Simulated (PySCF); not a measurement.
An unknown gives this computed stick spectrum. Computed with TDDFT CAM-B3LYP/def2-SVPD, vertical, gas phase, core orbitals frozen in the response in PySCF. Geometries: GFN2-xTB, one conformer each.

| state | E (eV) | λ (nm) | f |
| --- | --- | --- | --- |
| S1 | 5.90 | 210.0 | 0.0006 |
| S2 | 6.50 | 190.9 | 0.024 |
| S3 | 7.02 | 176.6 | 0.0096 |
| S4 | 7.19 | 172.4 | 0.252 |
| S5 | 7.47 | 165.9 | 0.0093 |
| S6 | 7.64 | 162.2 | 0.0028 |
| S7 | 7.93 | 156.4 | 0.0039 |
| S8 | 7.97 | 155.6 | 0.032 |

Triplets computed (Tamm–Dancoff): 5.34, 5.49, 6.39 eV.

Orbital energies (eV): HOMO-3 -11.67, HOMO-2 -11.01, HOMO-1 -8.64, HOMO -8.35, LUMO 1.11, LUMO+1 1.68, LUMO+2 2.00.

Task: Which structure fits? All have the formula C5H9NO.
A. `CN1CCCC1=O`
B. `[H]/N=C/OCC(=C)C`
C. `C/C=C(\C)C(N)=O`
D. `C/N=C\CCC=O`

Result: A. Its S1 lies at 5.90 eV; the nearest of the others has S1 at 6.34 eV. S1 is HOMO-1→LUMO+2 (60%), HOMO-1→LUMO+3 (18%). Löwdin shares by element: HOMO nitrogen 40%, oxygen 26%, carbon 14% or more (atoms not listed hold the other 20%); LUMO carbon 40% or more, hydrogen 9% or more (atoms not listed hold the other 51%). At the same level the other candidates give, for their lowest levels:
- `[H]/N=C/OCC(=C)C`: 6.34 eV (f 0.000); 7.26 eV (f 0.032); 7.38 eV (f 0.478); 7.53 eV (f 0.003); 7.64 eV (f 0.025); T1 4.44 eV; HOMO -8.76, LUMO 1.31 eV
- `C/C=C(\C)C(N)=O`: 5.14 eV (f 0.005); 6.20 eV (f 0.261); 6.59 eV (f 0.128); 6.86 eV (f 0.002); 7.23 eV (f 0.018); T1 3.90 eV; HOMO -8.65, LUMO 0.40 eV
- `C/N=C\CCC=O`: 4.39 eV (f 0.000); 4.80 eV (f 0.001); 6.65 eV (f 0.001); 6.76 eV (f 0.023); 7.33 eV (f 0.011); T1 3.79 eV; HOMO -8.39, LUMO 0.21 eV

Time and hardware: 4 timed runs behind this (TDDFT CAM-B3LYP/def2-SVPD; inputs of 16 atoms) took 38 to 80 s of wall time each, on one thread (processor not recorded).
